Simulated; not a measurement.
Gas-phase electronic energies from the program, PBE0-D4/def2-TZVP geometries. CCSD(T)/CBS adds triple-zeta CCSD(T) − MP2 to the extrapolated MP2 energy (def2 sets, frozen cores). DFT in def2-TZVPP. For Ge outer-core shells are correlated without core-valence functions, which leaves a few kJ/mol of doubt a bond. Scalar relativity is left out up to krypton. Each species was taken in one conformer, which may not be the lowest.

Consider the cleavage of the Si–Ge bond: `[F][GeH2][SiH2]Cl` + `CCO` → `CCO[SiH2]Cl` + `[F][GeH3]`.

CCSD(T)/CBS gives -24.4 kcal/mol.

(1) Another level gave -20.8 kcal/mol. Which?
A. BHLYP/def2-TZVPP
B. PBE0/def2-TZVPP
C. r2SCAN0/def2-TZVPP
D. BLYP/def2-TZVPP

(2) What do rigid-rotor, harmonic-oscillator terms from PBE0-D4/def2-TZVP frequencies (298.15 K, 1 bar) make of the CCSD(T)/CBS value? (An estimate is asked.)

Largest T1 diagnostic among the species: 0.012.

## Answers

(1) B. PBE0 -20.8, r2SCAN0 -24.0, BHLYP -26.2, BLYP -22.3 kcal/mol.

(2) The calculation gave: ΔZPE = -1.1 kcal/mol, ΔH = -25.8 kcal/mol, ΔS = -16 J/(mol·K), ΔG = -24.7 kcal/mol. Modes under 50 cm⁻¹ make the entropy rough.

From BLYP to BHLYP (50 % exact exchange), in def2-TZVPP and without D4, ΔE moves by −3.8 kcal/mol. Leaving LDA and LC-ωPBE aside and taking each functional with its dispersion term where it has one, the values, not all of them listed here, spread over 6.6 kcal/mol, from BHLYP-D4 to PBE-D4. LDA lies −2.2 kcal/mol from PBE without D4.

CCSD(T)/CBS has its own doubt, a few kJ/mol and more with outer-core shells, so smaller differences from it don't rank the levels.

Wall times of runs on species here (5 to 12 atoms): PBE-D4/def2-TZVPP single point (4 runs), 1.8 to 4.7 s each; PBE0-D4/def2-TZVPP single point (4 runs), 1.6 to 6 s each; PBE0-D4/def2-TZVP relaxation (4 runs), 8.5 to 99 s each; PBE0-D4/def2-TZVP vibrational analysis (4 runs), 36 s to 5.1 min each. They ran on 2 to 4 threads of Arm Neoverse N1 or Arm Neoverse V2 (where recorded). Some hosts were shared, so the times are rough. The program was a development build.
